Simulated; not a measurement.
Values are calculated unless marked as measured or tabulated.
All-electron atom: neutral seaborgium in [Rn] 5f14 6d2 7s2 7d2 (not the ground configuration). Level of theory: Dirac Kohn-Sham, BLYP, spin-unpolarised, spherical densities, finite nucleus; open shells are shared between the two j in proportion to 2j + 1; Fermi nuclear charge, rms radius 5.97 fm (estimated from 0.836 A^(1/3) + 0.57 fm) (a radial shooting solver on a logarithmic mesh with Libxc functionals).

Spin-orbit splittings of the eigenvalues, e(l+1/2) - e(l-1/2), with zeta = 2 splitting/(2l+1) and mean radii in bohr:

| shell | occ. | splitting (eV) | zeta (eV) | <r> j=l-1/2 | <r> j=l+1/2 |
|---|---|---|---|---|---|
| 2p | 6 | 7972 | 5315 | 0.03522 | 0.04757 |
| 3p | 6 | 1903 | 1269 | 0.1092 | 0.1313 |
| 3d | 10 | 346.9 | 138.8 | 0.1122 | 0.1184 |
| 4p | 6 | 529.9 | 353.2 | 0.2488 | 0.2898 |
| 4d | 10 | 90.31 | 36.12 | 0.2820 | 0.2934 |
| 4f | 14 | 25.91 | 7.404 | 0.2738 | 0.2791 |
| 5p | 6 | 144.6 | 96.39 | 0.5179 | 0.6018 |
| 5d | 10 | 21.00 | 8.401 | 0.6469 | 0.6741 |
| 5f | 14 | 3.710 | 1.060 | 0.8510 | 0.8746 |
| 6p | 6 | 25.42 | 16.94 | 1.178 | 1.428 |
| 6d | 2 | 1.790 | 0.7160 | 1.977 | 2.102 |
| 7p | 0 | 2.829 | 1.886 | 3.206 | 3.946 |
| 7d | 2 | 0.1040 | 0.04160 | 7.385 | 7.759 |

Timing: the calculation behind this took 0.23 s (wall time) on one thread (processor not recorded).
